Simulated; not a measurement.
The thorium ion Th68+, configuration [Ar] 3d4 (the NIST ground configuration).

Method: non-relativistic Kohn-Sham, TPSS, spin-polarised, spherical densities, point nucleus; open shells are filled with parallel spins first (spin-orbit coupling, left out, can overturn this in heavy ions); meta-GGA in the generalised Kohn-Sham scheme; relativity is left out, which matters for an element this heavy; computed with a radial shooting solver on a logarithmic mesh with Libxc functionals.

Energy parts (eV):
total: -529421.90
kinetic: 529390.80
electron-nucleus: -1114374.70
Hartree: 61824.74
exchange-correlation: -6262.74

Orbitals (lengths in bohr, moments of r in powers of bohr; <r^-3> diverges for s and p1/2; r(90%) holds 90 % of the orbital's charge):
orbital  occ.  eigenvalue (eV)  <1/r>  <r^-3>  r(90%)      <r>
1s up       1        -101093.1  89.47       -  0.0298  0.01680
1s down     1        -101093.1  89.47       -  0.0298  0.01680
2s up       1        -21511.88  21.33       -   0.107  0.06992
2s down     1        -21483.41  21.36       -   0.107  0.06986
2p up       3        -20995.43  21.34   26540  0.0949  0.05898
2p down     3        -20974.59  21.35   26590  0.0948  0.05893
3s up       1        -8523.186  8.858       -   0.241   0.1665
3s down     1        -8497.874  8.832       -   0.241   0.1668
3p up       3        -8304.866  8.812    6742   0.232   0.1571
3p down     3        -8275.616  8.784    6691   0.232   0.1575
3d up       4        -7941.211  8.715    1233   0.205   0.1351
3d down     0        -7901.224  8.699    1229   0.206   0.1354
4s up       0        -4523.006  4.740       -   0.434   0.3097
4s down     0        -4513.901  4.728       -   0.435   0.3102
4p up       0        -4424.433  4.708    2564   0.429   0.3024
4p down     0        -4414.286  4.697    2550   0.430   0.3030

The highest occupied level is 3d up at -7941.2 eV. For comparison, the ionisation energy in NIST's Atomic Spectra Database is 8180 eV (theoretical). In exact Kohn-Sham theory the highest level is minus the ionisation energy, but local and semilocal functionals leave it too shallow, through self-interaction and a potential that decays too fast; potentials with the right tail come closer.

The run behind this needed 0.11 s (wall time) on one thread (processor not recorded).
